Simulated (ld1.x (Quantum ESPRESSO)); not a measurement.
**polonium: excitation energies, all-electron against PAW**

polonium, PAW, made with ld1.x (Quantum ESPRESSO) 7.5 (PBEsol, fully relativistic). Core [Kr] 4d10 4f14, reference 5s2 5p6 5d10 6s2 6p4. Waves: 5s (bound): rcut 1.05, rcutus 1.15 bohr; 6s (bound): rcut 1.05, rcutus 1.15 bohr; 5p (bound): rcut 1.30, rcutus 1.50 bohr; 6p (bound): rcut 1.30, rcutus 1.50 bohr; 5d (bound): rcut 1.50, rcutus 1.85 bohr; 5d channel at 1.8 Ry: rcut 1.50, rcutus 1.85 bohr. Local part: all-electron potential smoothed inside 1.20 bohr (lloc = -1). Core correction: Bessel-smoothed model core, default radius (core density twice the valence density). Augmentation charge: BESSEL, radius 0.90 bohr.

Open shells are filled in proportion to 2j + 1 (rel_dist='average').

Energies are relative to the spin-unpolarised reference configuration 5s2 5p6 5d10 6s2 6p4; without spin polarisation the order of configurations can differ from experiment.

```
valence configuration  charge  ΔE all-electron (eV)  error AE − PS (meV)
 5s2 5p6 5d10 6s2 6p3      +1                 9.425                 +1.4
 5s2 5p6 5d10 6s2 6p2      +2                26.678                 +9.6
 5s2 5p6 5d10 6s2 6p1      +3                52.484                  +32
 5s2 5p6 5d10 6s2 6p0      +4                87.391                  +76
  5s2 5p6 5d9 6s2 6p4      +1                39.510                 +148
 5s2 5p6 5d10 6s0 6p6       0                22.713                  +74
 5s2 5p6 5d10 6s1 6p5       0                11.202                  +18
```

The ghost test of this file was not conclusive.

Timing: the run behind this needed 4.2 s of wall time on one thread (processor not recorded).
